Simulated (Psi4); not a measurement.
C₉H₁₁, charge +1, singlet, geometry from GFN2-xTB (a state made from the parent by changing its charge). Base run: Psi4 with B3LYP/STO-3G.

Input for Psi4:
```
memory 2 GB

molecule {
1 1
  C    -0.79934073    2.70015023   -0.40966888
  C    -0.41640179    1.40659339   -0.21340944
  C    -1.39458688    0.38299316    0.02756603
  C    -1.01167587   -0.92325683    0.22600443
  C    -1.99528289   -2.01170796    0.47846546
  C     0.36250764   -1.22454049    0.18578823
  C     1.36247301   -0.26172591   -0.04621793
  C     2.79150871   -0.67792023   -0.07039299
  C     0.97256782    1.04257523   -0.24385437
  H    -1.83930093    2.99061929   -0.38994724
  H    -0.07674694    3.48173590   -0.59204349
  H    -2.43787190    0.66048195    0.04973633
  H    -1.90960154   -2.78164773   -0.28684968
  H    -3.01330568   -1.63493882    0.48191826
  H    -1.79426237   -2.48581031    1.43798280
  H     0.66664538   -2.25190914    0.34166140
  H     2.95255257   -1.42686105   -0.84434928
  H     3.44830619    0.16551947   -0.25897682
  H     3.06789174   -1.13102363    0.88048321
  H     1.70507933    1.81487052   -0.42529872
}

set basis sto-3g

energy('b3lyp')
print_variables()
```

Variants of this job, named by their change:

```json
[
 {"change": "base", "basis functions": "56", "E (Eh)": "-345.09806", "core-seconds (rough)": "10"},
 {"change": "basis = 6-31G", "basis functions": "103", "E (Eh)": "-349.22638", "core-seconds (rough)": "10"},
 {"change": "basis = 3-21G", "basis functions": "103", "E (Eh)": "-347.38807", "core-seconds (rough)": "10"},
 {"change": "basis = 6-31G*", "basis functions": "157", "E (Eh)": "-349.30645", "core-seconds (rough)": "20"},
 {"change": "basis = def2-SVP", "basis functions": "181", "E (Eh)": "-349.04742", "core-seconds (rough)": "30"},
 {"change": "basis = pcseg-1", "basis functions": "181", "E (Eh)": "-349.23461", "core-seconds (rough)": "30"},
 {"change": "basis = cc-pVDZ", "basis functions": "181", "E (Eh)": "(withheld)", "core-seconds (rough)": "30"},
 {"change": "basis = 6-31G**", "basis functions": "190", "E (Eh)": "-349.32255", "core-seconds (rough)": "30"},
 {"change": "basis = 6-31+G*", "basis functions": "(withheld)", "E (Eh)": "(withheld)", "core-seconds (rough)": "30"},
 {"change": "basis = 6-311G**", "basis functions": "228", "E (Eh)": "-349.38796", "core-seconds (rough)": "30"},
 {"change": "basis = def2-SVPD", "basis functions": "(withheld)", "E (Eh)": "(withheld)", "core-seconds (rough)": "60"},
 {"change": "basis = 6-311++G**", "basis functions": "(withheld)", "E (Eh)": "(withheld)", "core-seconds (rough)": "60"},
 {"change": "basis = 6-311+G(2d,p)", "basis functions": "309", "E (Eh)": "-349.39996", "core-seconds (rough)": "70"}
]
```

Task: Some entries are withheld; supply them.

Result: 
- basis = cc-pVDZ, E (Eh): -349.31621
- basis = 6-31+G*, basis functions: 193
- basis = 6-31+G*, E (Eh): -349.31183
- basis = def2-SVPD, basis functions: 268
- basis = def2-SVPD, E (Eh): -349.06385
- basis = 6-311++G**, basis functions: 275
- basis = 6-311++G**, E (Eh): -349.38963

Totals compare only among sets that treat the same electrons; sets with core potentials leave the core out.
